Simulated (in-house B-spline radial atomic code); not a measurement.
Ionising Th LXXIII (Th72+) with different functionals

Computed with an all-electron radial atomic-structure program (B-spline basis): scalar-relativistic (spin-free X2C) Hamiltonian, Fermi nucleus of rms radius 5.7848 fm, spin-polarised at highest spin, spherical fractional occupations for the functionals, the average over the highest-spin determinants for Hartree-Fock. The ionisation energy is the difference of two self-consistent energies, [Ne] 3s2 3p6 → [Ne] 3s2 3p5, without Breit or QED terms; ε is the level of the shell that loses the electron (its least bound occupied spin orbital). There is no spin-orbit coupling in this Hamiltonian.

Hybrids are left out here: with spherical fractional occupations of an open shell their exact exchange keeps a self-interaction that integer-occupation calculations don't have.

| method | rung | ΔSCF (eV) | -ε(3p) (eV) |
| --- | --- | --- | --- |
| Hartree-Fock | Hartree-Fock | 9495.7 | 9496.9 |
| LDA exchange-only | LDA | 9489.9 | 9411.9 |
| BLYP | GGA | 9496.7 | 9419.0 |
| revTPSS | meta-GGA | 9497.0 | 9419.8 |

How do they compare with the NIST value?

NIST lists 9220 eV ± 70 (tabulated theory, ground level to ground level). Errors run from +269.9 to +277.0 eV. The correlated functionals all miss on the same side by more than they spread, so the cause is common to them (spin-orbit coupling, Breit-QED terms, multiplet and fine-structure energies, or a listed next ion that isn't the cheapest removal here) and closeness doesn't rank the functionals. Hartree-Fock also lacks correlation.

Timing: 4 timed runs behind this needed 0.11 to 0.23 s of wall time each, on one thread (processor not recorded).
